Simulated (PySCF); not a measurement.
Compound: C₄H₁₁NSi.
Z-matrix (Å and degrees, PBE0-D3(BJ)/def2-SVP geometry), rows numbered from 1:
```
C 
N   1  1.2611
Si  2  1.7612  1  124.87
C   3  1.8818  2  107.46  1   119.92
C   4  1.5297  3  115.80  2   161.90
C   5  1.5219  4  114.03  3    61.10
H   1  1.1070  2  120.63  3  -178.93
H   1  1.1132  2  124.53  3     1.10
H   3  1.4948  2  107.29  1  -121.73
H   3  1.5049  2  110.77  1    -3.27
H   4  1.1050  3  108.00  2   -73.63
H   4  1.1036  3  105.67  2    39.28
H   5  1.1036  4  109.13  3  -176.54
H   5  1.1040  4  109.23  3   -61.55
H   6  1.1026  5  111.84  4   -62.12
H   6  1.1005  5  111.44  4   177.85
H   6  1.1022  5  111.26  4    57.68
```

Level of theory: PySCF 2.14.0, PBE0-D3(BJ)/def2-SVP geometry optimisation, gas phase.

Masses are those of the commonest isotopes; rigid-rotor values at the optimised geometry. The values belong to one conformer with, in the numbering `[CH2:1]=[N:2][SiH2:3][CH2:4][CH2:5][CH3:6]`, C1–N2–Si3–C4 120°, N2–Si3–C4–C5 162°, Si3–C4–C5–C6 61°.

Q: Give the principal moments of inertia and the rotational constants in cm⁻¹.

A: Ia = 60.71, Ib = 424.14, Ic = 444.90 u·Å²; 505379 MHz·u·Å²/I gives 8324, 1192 and 1136 MHz, that is A = 0.27767, B = 0.03975, C = 0.03789 cm⁻¹.

Q: What kind of rotor is it?

A: A near-prolate asymmetric top; Ray's κ = -0.985.

Q: Is it planar, by Δ = Ic − Ia − Ib?

A: Not planar: Δ = Ic − Ia − Ib = -39.95 u·Å². For a rigid frame Δ = −2 Σ m c², so Σ m c² = 19.97 u·Å² lies off the ab plane: 10.53 from hydrogen and 9.44 from heavier atoms. The atom farthest from that plane is 1.80 Å away.

Q: Give the coordinates in the principal-axis frame, origin at the centre of mass.

A: The sense of each axis is arbitrary; atoms in the order of the calculation.
```
atom  mass (u)   a (Å)   b (Å)   c (Å)
  C1    12.000   3.005   0.110  -0.487
  N2    14.003   2.059  -0.344   0.212
 Si3    27.977   0.467   0.396   0.354
  C4    12.000  -0.795  -0.857  -0.261
  C5    12.000  -2.243  -0.606   0.162
  C6    12.000  -2.814   0.715  -0.333
  H7     1.008   3.974  -0.423  -0.538
  H8     1.008   2.954   1.046  -1.087
  H9     1.008   0.239   0.686   1.802
 H10     1.008   0.410   1.691  -0.411
 H11     1.008  -0.717  -0.908  -1.362
 H12     1.008  -0.448  -1.836   0.111
 H13     1.008  -2.875  -1.434  -0.203
 H14     1.008  -2.312  -0.644   1.263
 H15     1.008  -2.261   1.578   0.072
 H16     1.008  -3.867   0.834  -0.037
 H17     1.008  -2.766   0.784  -1.432
```

Q: Which types of transition are allowed, and where do some lines up to J = 5 fall?

A: The dipole components are |μa| = 0.17 D, |μb| = 0.39 D, |μc| = 1.09 D. The squared components, which scale the intensities, stand as 0.03 : 0.13 : 1.00 (a : b : c). Some lines, for components of 0.1 D or more:

```csv
type,branch,"J(Ka,Kc)",MHz,lower level (cm⁻¹)
a,R,"2(0,2) ← 1(0,1)",4655,0.078
c,Q,"3(1,3) ← 3(0,3)",6995,0.466
c,Q,"1(1,1) ← 1(0,1)",7133,0.078
b,Q,"3(1,2) ← 3(0,3)",7329,0.466
a,R,"4(1,3) ← 3(1,2)",9420,0.710
a,R,"5(1,5) ← 4(1,4)",11497,1.006
a,R,"5(2,4) ← 4(2,3)",11637,1.732
a,R,"5(3,2) ← 4(3,1)",11638,2.926
c,R,"4(1,3) ← 3(0,3)",16749,0.466
c,Q,"2(2,1) ← 2(1,1)",21399,0.475
b,Q,"4(2,3) ← 4(1,4)",21761,1.006
b,R,"2(2,1) ← 1(1,0)",26109,0.317
b,R,"3(2,1) ← 2(1,2)",28550,0.469
b,R,"4(2,3) ← 3(1,2)",30625,0.710
b,Q,"5(3,2) ← 5(2,3)",35795,2.120
b,Q,"3(3,1) ← 3(2,2)",35804,1.421
b,R,"3(3,0) ← 2(2,1)",42786,1.188
c,R,"4(3,2) ← 3(2,2)",45114,1.421
c,R,"5(3,3) ← 4(2,3)",47443,1.732
b,Q,"4(4,0) ← 4(3,1)",50124,2.926
c,R,"5(4,1) ← 4(3,1)",61762,2.926
c,R,"5(4,2) ← 4(3,2)",61762,2.926
```

No PBE0-D3(BJ)/def2-SVP frequencies stand behind this structure, so it isn't proved a minimum. These are rigid-rotor constants of the computed structure; measured ground-state constants (B0) also hold zero-point vibration. A rigid rotor knows nothing of internal rotation, which can split or shift real lines. Quadrupole hyperfine structure (14N) is left out.

Timing: the PBE0-D3(BJ)/def2-SVP geometry optimisation behind this (17 atoms in its input) took 2.3 min (wall time) on one thread (processor not recorded).
